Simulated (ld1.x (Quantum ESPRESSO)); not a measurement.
# B (Z = 5): TM pseudisation with PBEsol, scalar-relativistic reference atom.

The input file (ld1.x (Quantum ESPRESSO) 7.5):

```
&input
   title='B', zed=5., rel=1, dft='PBESOL', iswitch=3,
   config='[He] 2s1.5 2p1.5 3d-2',
   nld=3, rlderiv=3.65, eminld=-3.0, emaxld=5.0, deld=0.02
 /
 &inputp
   pseudotype=2, tm=.true., lloc=2,
   nlcc=.true.,
   file_pseudopw='B.UPF', file_wfcaegen='ae.wfc', file_wfcncgen='nc.wfc', file_beta='beta', file_chi='chi'
 /
3
2S  1  0   1.50   0.00  1.50  1.50  0.0
2P  2  1   1.50   0.00  3.20  3.20  0.0
3D  3  2  -2.00   0.20  3.35  3.35  0.0
 &test
   configts(1)='2s1.5 2p1.5'
 /
```

Command:

```bash
ld1.x < B.in > B.out
```

Resulting log (shortened: banner, matrices, multipoles, cross overlaps and the repeated all-electron block are left out):

```
Program LD1 v.7.5
     --------------------------- All-electron run ----------------------------

     B
     scalar relativistic calculation

     atomic number is  5.00
     dft =PBESOL   lsd =0 sic =0 latt =0  beta=0.20 tr2=1.0E-14
     Exchange-correlation= PBESOL
                           (   1   4  10   8   0   0   0)
     mesh =1059 r(mesh) = 101.04461 a.u. xmin = -7.00 dx = 0.01250
     1 Ry =  13.60569312 eV, c = 137.03599908

     n l     nl                  e(Ry)          e(Ha)          e(eV)
     1 0     1S 1( 2.00)       -13.2401        -6.6200      -180.1401
     2 0     2S 1( 1.50)        -0.7068        -0.3534        -9.6159
     2 1     2P 1( 1.50)        -0.2790        -0.1395        -3.7962

     final scf error:  2.1E-15 reached in  17 iterations

     Etot =     -48.725989 Ry,     -24.362995 Ha,    -662.950856 eV

     Ekin =      48.522532 Ry,      24.261266 Ha,     660.182676 eV
     Encl =    -112.888522 Ry,     -56.444261 Ha,   -1535.926593 eV
     Eh   =      22.900070 Ry,      11.450035 Ha,     311.571331 eV
     Exc  =      -7.260069 Ry,      -3.630034 Ha,     -98.778270 eV

     normalization and overlap integrals

     s(1S/1S) =  1.000000  <r> =   0.3301  <r2> =    0.1481  r(max) =   0.2103
     s(2S/2S) =  1.000000  <r> =   1.9516  <r2> =    4.5916  r(max) =   1.5152
     s(2P/2P) =  1.000000  <r> =   2.2750  <r2> =    6.6964  r(max) =   1.5731

     ------------------------ End of All-electron run ------------------------

     --------------------- Generating NC pseudopotential ---------------------

      Generating local pot.: lloc=2, matching radius rcloc =   3.3500

      Computing core charge for nlcc:

       r > 0.68 : true rho core
       r < 0.68 : rho core = a sin(br)/r    a=   2.20  b=   3.87

      Integrated core pseudo-charge :   0.53

      Wfc   2S  rcut= 1.515  Using Troullier-Martins method

      Wfc   2P  rcut= 3.208  Using Troullier-Martins method

     ------------------- End of pseudopotential generation -------------------

     Computing logarithmic derivative in   3.65769
     Computing logarithmic derivative in   3.65769
     Computing the partial wave expansion
     R is outside the sphere for l=    0 j= 0.00
     R is outside the sphere for l=    1 j= 0.00
       no projector for channel:   2

     ---------------------- Testing the pseudopotential ----------------------

     B
     scalar relativistic calculation

     atomic number is  5.00   valence charge is  3.00
     dft =PBESOL   lsd =0 sic =0 latt =0  beta=0.20 tr2=1.0E-14
     mesh =1059 r(mesh) = 101.04461 xmin = -7.00 dx = 0.01250

     n l     nl             e AE (Ry)        e PS (Ry)    De AE-PS (Ry)
     1 0     2S   1( 1.50)       -0.70676       -0.70676        0.00000
     2 1     2P   1( 1.50)       -0.27901       -0.27902        0.00000

     eps = 1.5E-16  iter =  4

     Etot =     -48.725989 Ry,     -24.362995 Ha,    -662.950856 eV
     Etotps =    -5.495165 Ry,      -2.747583 Ha,     -74.765532 eV

     Ekin =       2.666936 Ry,       1.333468 Ha,      36.285510 eV
     Encl =      -9.463182 Ry,      -4.731591 Ha,    -128.753148 eV
     Ehrt =       3.864467 Ry,       1.932234 Ha,      52.578754 eV
     Ecxc =      -2.186903 Ry,      -1.093451 Ha,     -29.754325 eV
     (Ecc =      -0.585752 Ry,      -0.292876 Ha,      -7.969565 eV)
     Epseu=      -0.376484 Ry,      -0.188242 Ha,      -5.122323 eV

     ---------------------- End of pseudopotential test ----------------------
```

Generation and configuration tests took about 0.97 s on one core of a shared server CPU.

Transferability test of the new file with ld1.x, input:

```
&input
   title='B', zed=5., rel=1, dft='PBESOL', iswitch=2,
   config='[He] 2s1.5 2p1.5 3d-2'
 /
 &test
   file_pseudo='B.UPF', nconf=8,
   configts(1)='2s1.5 2p1.5',
   configts(2)='2s2 2p1',
   configts(3)='2s2 2p0',
   configts(4)='2s1 2p0',
   configts(5)='2s1 2p2',
   configts(6)='2s1 2p1',
   configts(7)='2s2 2p1.3',
   configts(8)='2s0 2p3'
 /
```

```bash
ld1.x < B.test.in > B.test.out
```

Pseudopotential blocks of its output, shortened (energy terms left out; the distinct warnings before each block abridged to one line each):

```
     ---------------------- Testing the pseudopotential ----------------------

     n l     nl             e AE (Ry)        e PS (Ry)    De AE-PS (Ry)
     1 0     2S   1( 1.50)       -0.70676       -0.70676        0.00000
     2 1     2P   1( 1.50)       -0.27901       -0.27902        0.00000

     eps = 1.8E-16  iter =  4

     Etot =     -48.725989 Ry,     -24.362995 Ha,    -662.950856 eV
     Etotps =    -5.495165 Ry,      -2.747583 Ha,     -74.765532 eV

     ---------------------- End of pseudopotential test ----------------------

          ---------------------- Testing the pseudopotential ----------------------

     n l     nl             e AE (Ry)        e PS (Ry)    De AE-PS (Ry)
     1 0     2S   1( 2.00)       -0.68803       -0.68491       -0.00312
     2 1     2P   1( 1.00)       -0.26131       -0.25987       -0.00144

     eps = 9.4E-15  iter =  8

     Etot =     -48.939619 Ry,     -24.469810 Ha,    -665.857443 eV
     Etotps =    -5.708375 Ry,      -2.854187 Ha,     -77.666392 eV
     dEtot_ae =      -0.213630 Ry
     dEtot_ps =      -0.213209 Ry,   Delta E=      -0.000421 Ry

     ---------------------- End of pseudopotential test ----------------------

          ---------------------- Testing the pseudopotential ----------------------

     n l     nl             e AE (Ry)        e PS (Ry)    De AE-PS (Ry)
     1 0     2S   1( 2.00)       -1.42426       -1.40561       -0.01865  !
     2 1     2P   1( 0.00)       -0.97362       -0.94713       -0.02650  !

     eps = 9.7E-15  iter =  7

     Etot =     -48.341382 Ry,     -24.170691 Ha,    -657.718009 eV
     Etotps =    -5.120509 Ry,      -2.560255 Ha,     -69.668079 eV
     dEtot_ae =       0.384607 Ry
     dEtot_ps =       0.374656 Ry,   Delta E=       0.009951 Ry

     ---------------------- End of pseudopotential test ----------------------

          Warning: n=2, l=1 expected 0 nodes, found 1
     ---------------------- Testing the pseudopotential ----------------------

     n l     nl             e AE (Ry)        e PS (Ry)    De AE-PS (Ry)
     1 0     2S   1( 1.00)       -2.29896       -2.27155       -0.02741  !
     2 1     2P   1( 0.00)       -1.85728       -1.78778       -0.06950  !

     eps = 1.5E-15  iter =  6

     Etot =     -46.484682 Ry,     -23.242341 Ha,    -632.456312 eV
     Etotps =    -3.287095 Ry,      -1.643547 Ha,     -44.723199 eV
     dEtot_ae =       2.241308 Ry
     dEtot_ps =       2.208071 Ry,   Delta E=       0.033237 Ry

     ---------------------- End of pseudopotential test ----------------------

          ---------------------- Testing the pseudopotential ----------------------

     n l     nl             e AE (Ry)        e PS (Ry)    De AE-PS (Ry)
     1 0     2S   1( 1.00)       -0.72373       -0.72695        0.00323
     2 1     2P   1( 2.00)       -0.29522       -0.29674        0.00152

     eps = 8.6E-16  iter =  7

     Etot =     -48.511915 Ry,     -24.255957 Ha,    -660.038223 eV
     Etotps =    -5.280666 Ry,      -2.640333 Ha,     -71.847117 eV
     dEtot_ae =       0.214075 Ry
     dEtot_ps =       0.214500 Ry,   Delta E=      -0.000425 Ry

     ---------------------- End of pseudopotential test ----------------------

          ---------------------- Testing the pseudopotential ----------------------

     n l     nl             e AE (Ry)        e PS (Ry)    De AE-PS (Ry)
     1 0     2S   1( 1.00)       -1.43189       -1.43423        0.00234
     2 1     2P   1( 1.00)       -0.98226       -0.97378       -0.00848  !

     eps = 5.2E-16  iter =  7

     Etot =     -47.891210 Ry,     -23.945605 Ha,    -651.593113 eV
     Etotps =    -4.661038 Ry,      -2.330519 Ha,     -63.416658 eV
     dEtot_ae =       0.834779 Ry
     dEtot_ps =       0.834127 Ry,   Delta E=       0.000652 Ry

     ---------------------- End of pseudopotential test ----------------------

          ---------------------- Testing the pseudopotential ----------------------

     n l     nl             e AE (Ry)        e PS (Ry)    De AE-PS (Ry)
     1 0     2S   1( 2.00)       -0.51340       -0.51104       -0.00236
     2 1     2P   1( 1.30)       -0.09855       -0.09836       -0.00018

     eps = 2.1E-15  iter =  8

     Etot =     -48.992867 Ry,     -24.496434 Ha,    -666.581914 eV
     Etotps =    -5.761420 Ry,      -2.880710 Ha,     -78.388111 eV
     dEtot_ae =      -0.266878 Ry
     dEtot_ps =      -0.266255 Ry,   Delta E=      -0.000623 Ry

     ---------------------- End of pseudopotential test ----------------------

          ---------------------- Testing the pseudopotential ----------------------

     n l     nl             e AE (Ry)        e PS (Ry)    De AE-PS (Ry)
     1 0     2S   1( 0.00)       -0.75347       -0.76343        0.00996  !
     2 1     2P   1( 3.00)       -0.32404       -0.32883        0.00480

     eps = 4.0E-15  iter = 10

     Etot =     -48.082880 Ry,     -24.041440 Ha,    -654.200912 eV
     Etotps =    -4.848207 Ry,      -2.424103 Ha,     -65.963213 eV
     dEtot_ae =       0.643109 Ry
     dEtot_ps =       0.646959 Ry,   Delta E=      -0.003850 Ry

     ---------------------- End of pseudopotential test ----------------------
```
